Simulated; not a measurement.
Starting geometry of a relaxation: Si6, start arrangement: ladder.

```xyz
6

Si    -1.1490    -2.2981     0.0000
Si     1.1490    -2.2981     0.0000
Si     1.1490     0.0000     0.0000
Si    -1.1490     0.0000     0.0000
Si    -1.1490     2.2981     0.0000
Si     1.1490     2.2981     0.0000
```
Charge 0, spin multiplicity 1.

Describe the outcome of relaxing it with PBE0-D3(BJ)/def2-TZVP, restricted.

After 5 energy evaluations the energy has fallen by 5.05 kJ/mol and the network of the start is kept, and the end is planar, 7 bonds (4 Si with 2 neighbours, 2 Si with 3 neighbours). The end point (D2h): saddle of order 2, 287i, 119i cm⁻¹. The lowest imaginary mode moves all six atoms by similar amounts, within the plane. The symmetry of the start probably held the run here.
Displaced along the imaginary mode, the structure relaxes by a further 189.5 kJ/mol and now the atoms rearrange to a network that is planar, 9 bonds (2 Si with 2 neighbours, 2 Si with 3 neighbours, 2 Si with 4 neighbours). Newly counted as bonds: Si2–Si4 (3.27 → 2.43 Å), Si3–Si5 (3.27 → 2.43 Å). The end point (C2h): first-order saddle, 54i cm⁻¹. The lowest imaginary mode moves mainly Si2, Si5, Si6, Si1.
Followed downhill from there, the structure relaxes by a further 1.92 kJ/mol and now the bonds are those of the previous point: three-dimensional, 9 bonds (2 Si with 2 neighbours, 2 Si with 3 neighbours, 2 Si with 4 neighbours) (now against before: another conformation, Si–Si–Si–Si torsions 12/13° against 0°). The end point (C2): minimum.

Final geometry:
```xyz
6

Si    -1.3864    -2.6238    -0.1796
Si     0.7754    -1.9014     0.2946
Si     1.1074     0.4262    -0.1151
Si    -1.1074    -0.4262    -0.1151
Si    -0.7754     1.9014     0.2946
Si     1.3864     2.6238    -0.1796
```

The multiplicity was held at 1; other spin states were not compared, and one may lie lower. Bonds are judged by distance (1.2 times the sum of covalent radii, 1.32 for bridging hydrogen, 1.5 where pieces are held stiffly; atoms across a flat four-ring of two O, N, S or halogen bridges, and doubly bridged s-block atoms, are not joined).
